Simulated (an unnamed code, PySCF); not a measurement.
Gas-phase reaction (SMILES): F[C](F)(F)[Ge]([F])([F])[F] [trifluoro(trifluoromethyl)germane] + 7 [H][H] (H2) → C (CH4) + 6 F (HF) + [GeH4] (GeH4); energy of full hydrogenation.

Geometries: B3LYP-D3(BJ)/def2-TZVP minima from the unnamed code, one conformer each, not searched for the lowest. Valence correlation only, unless marked. Spin-orbit coupling is left out. The frozen core is the preceding noble-gas configuration, with the filled d and f shells of earlier blocks. Non-relativistic. CBS(X,Y): correlation extrapolated as X^-3; Hartree-Fock from the larger set. Thermal terms are rigid-rotor harmonic-oscillator values from B3LYP-D3(BJ) frequencies (unnamed code or PySCF) at 298.15 K and 1 atm. 1 Eh = 627.5095 kcal/mol.

```
species                      E, CCSD(T)/CBS(cc-pVTZ,cc-pVQZ) (unnamed code) (Eh)  E, wB97X-V/def2-TZVPD (unnamed code) (Eh)  H - E (Eh)
---------------------------  ---------------------------------------------  -----------------------------------  ----------
F[C](F)(F)[Ge]([F])([F])[F]                                    -2712.42954                          -2714.17889     0.03089
[H][H] (H2)                                                       -1.17450                             -1.17238     0.01336
C (CH4)                                                          -40.45816                            -40.51531     0.04840
F (HF)                                                          -100.39146                           -100.45520     0.01259
[GeH4] (GeH4)                                                  -2077.90558                          -2079.19696     0.03354
```

Problem. Work out ΔE and ΔH at 298.15 K at the first level, then ΔH at the second.

Solution. 
1. ΔE = [(-40.45816) + 6×(-100.39146) + (-2077.90558)] - [(-2712.42954) + 7×(-1.17450)] = -0.06146 Eh = -38.6 kcal/mol at CCSD(T)/CBS(cc-pVTZ,cc-pVQZ).
2. The terms H - E add up to 0.03307 Eh, so ΔH = (-0.06146 + (0.03307))×627.5095 = -17.8 kcal/mol.
3. At wB97X-V/def2-TZVPD the same steps give ΔE = -36.3 and ΔH = -15.6 kcal/mol, a shift of +2.2 from the first level.
4. These values are not checked against measurement here, since the tables used lack a sound gas-phase enthalpy of formation for at least one species.
